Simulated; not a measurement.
Reactions of `C[NH][InH][OH]`.

Calculated with an electronic-structure code (gas phase, PBE0-D4/def2-TZVP geometries, no zero-point term in ΔE). CCSD(T)/CBS is the MP2 limit (def2-TZVPP, def2-QZVPP) plus CCSD(T) − MP2 in def2-TZVPP, frozen cores. This one scheme is used for every species. DFT in def2-TZVPP. Elements past krypton have def2 core potentials. For Br, Ge, In, Sn outer-core shells are correlated without core-valence functions, which leaves a few kJ/mol of doubt a bond. Scalar relativity is left out up to krypton. Each species was taken in one conformer, which may not be the lowest.

| reaction | PBE-D4 (kJ/mol) |
| --- | --- |
| `C[NH][InH][OH]` + `[CH3][Al]([NH2])[NH2]` → `C[NH][InH][CH3]` + `[NH2][Al]([NH2])[OH]` | -73 |
| `C[NH][InH][OH]` + `OB[SiH3]` → `[OH][InH][OH]` + `CNB[SiH3]` | -53 |
| `C[NH][InH][OH]` + `[Cl][GeH2][Cl]` → `[OH][InH2]` + `C[NH][GeH]([Cl])[Cl]` | -17 |
| `C[NH][InH][OH]` + `CNC(C)=O` → `CC(=O)N(C)C` + `[NH2][InH][OH]` | -14 |
| `C[NH][InH][OH]` + `N=S=O` → `CN=S=O` + `[NH2][InH][OH]` | -32 |
| `C[NH][InH][OH]` + `[OH][SnH2][SH]` → `[OH][InH][SH]` + `C[NH][SnH2][OH]` | -16 |
| `C[NH][InH][OH]` + `CC(F)C=N` → `C[NH][InH2]` + `CC(O)(F)C=N` | 59 |
| `C[NH][InH][OH]` + `C[SiH3]` → `[OH][InH][CH2][SiH3]` + CH₃NH₂ | 16 |
| `C[NH][InH][OH]` + HBr → `[OH][InH][Br]` + CH₃NH₂ | -125 |
| `C[NH][InH][OH]` + `ClB(Cl)B(Cl)Cl` → `[OH][InH][B](Cl)Cl` + `CNB(Cl)Cl` | -134 |

(1) Give the CCSD(T)/CBS values in the same order. (Best estimate.)

Largest T1 diagnostic: 0.020, for `N=S=O`.

Results:

(1) The program gave: -81, -48, -11, -16, -29, -16, 73, 17, -125, -130 kJ/mol.

Wall-clock times of runs on species here (2 to 15 atoms): PBE-D4/def2-TZVPP single point (29 runs), 0.55 to 9.5 s each on 2 to 4 threads, plus one NVIDIA H100 GPU for one of the runs; PBE0-D4/def2-TZVP vibrational analysis (23 runs), 3.5 s to 6 min each on 2 to 4 threads, plus one NVIDIA H100 GPU for one of the runs. They ran on various AMD EPYC, Arm Neoverse and Intel Xeon processors (where recorded). Some hosts and some GPUs were shared with other jobs. The program was a development build.
